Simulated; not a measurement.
A nudged elastic band was laid between two geometries of C₂H₂Te (5 atoms, charge 0, multiplicity 1).

Theory: UKS PBE0-D4/def2-mTZVP.

```json
{"movable images": "7", "climbing image": "yes", "spring": "5.0 eV/Å²", "optimiser": "quadratic models (default)", "start path": "through a guess of the saddle point", "force threshold": "0.03 eV/Å", "iteration limit": "50", "end points": "relaxed"}
```

Initial state:

```xyz
5
Properties=species:S:1:pos:R:3
C -0.737 -1.117 0.394
C 0.096 -0.302 0.086
Te 1.609 0.961 -0.401
H -1.486 -1.826 0.663
H 0.568 2.210 -0.784
```

Final state:

```xyz
5
Properties=species:S:1:pos:R:3
C -0.656 -0.781 0.277
C 0.235 0.014 -0.027
Te 2.001 1.060 -0.449
H -1.448 -1.447 0.533
H -0.082 1.081 -0.376
```

(1) Which bonds break or form, and what moves?

(2) What energy profile does the band end with?

(3) What is the geometry of the highest image?

(4) What are the harmonic wavenumbers there?

## Answers

(1) Bonds formed: C2–H5.

(2) The run converged. The highest image is number 7 of 0 to 8, 1.41 eV above the first end and 0.05 eV above the last; the last end lies 1.37 eV above the first. A vibrational analysis at the climbing image gives one clearly imaginary mode, 875i cm⁻¹: a first-order saddle point.

| image | path coordinate (Å) | energy (eV) | C2–H5 (Å) |
| --- | --- | --- | --- |
| 0 | 0.00 | 0.00 | 2.70 |
| 1 | 0.23 | 0.02 | 2.63 |
| 2 | 0.46 | 0.08 | 2.55 |
| 3 | 0.69 | 0.20 | 2.42 |
| 4 | 0.92 | 0.42 | 2.20 |
| 5 | 1.15 | 0.80 | 1.93 |
| 6 | 1.38 | 1.22 | 1.65 |
| 7 | 1.61 | 1.41 | 1.36 |
| 8 | 1.87 | 1.37 | 1.17 |

(3) 
```xyz
5
Properties=species:S:1:pos:R:3
C -0.657 -0.829 0.293
C 0.280 -0.103 0.011
Te 1.875 1.138 -0.471
H -1.486 -1.453 0.537
H 0.038 1.173 -0.412
```

(4) 875i, 277, 326, 462, 611, 625, 1731, 2049, 3461 cm⁻¹.

The run took 3.5 min on 2 threads of Arm Neoverse V1, with other jobs on the host, peak memory 0.22 GiB.
